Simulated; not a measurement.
Molecule: CBrF$_{3}$, charge 0, multiplicity 1. SMILES: FC(F)(Br)F
Coordinates optimised at B3LYP-D3(BJ)/def2-TZVP:
```
C
F 1 1.3292
F 1 1.3292 2 108.76
F 1 1.3292 2 108.76 3 -118.30
Br 1 1.9489 2 110.17 3 120.85
```
Charge 0, spin multiplicity 1.

Property: atomisation energy (electronic, to ground-state atoms), in kcal/mol. Valence correlation only, unless marked. Open shells are spin-unrestricted. Spin-orbit coupling is left out. Frozen are the shells of the preceding noble gas and the d and f shells that filled before the atom's block. Non-relativistic. The coupled-cluster limit lacks core correlation, which all-electron functionals hold. Basis-set limits of correlation are two-point, X^-3; Hartree-Fock from the larger set (for Q and 5 zeta extrapolated as (X+1)exp(-9√X)).

| level | program | atomisation energy (kcal/mol) |
|---|---|---|
| BLYP-D3(BJ)/def2-TZVPD | unnamed code + dftd3 | 422.1 |
| revPBE/def2-TZVPD | unnamed code | 417.9 |
| r2SCAN-D4/def2-TZVPD | unnamed code + dftd4 | 426.5 |
| B3LYP-D3(BJ)/def2-TZVPD | unnamed code + dftd3 | 413.0 |
| PBE0/def2-QZVPP | unnamed code | 421.9 |
| r2SCANh-D4/def2-TZVPD | unnamed code + dftd4 | 418.2 |
| wB97M-V/def2-TZVPD | unnamed code | 420.1 |

Estimate the value at CCSD(T)/CBS(cc-pVQZ,cc-pV5Z) as computed with an electronic-structure code.

419.1 kcal/mol
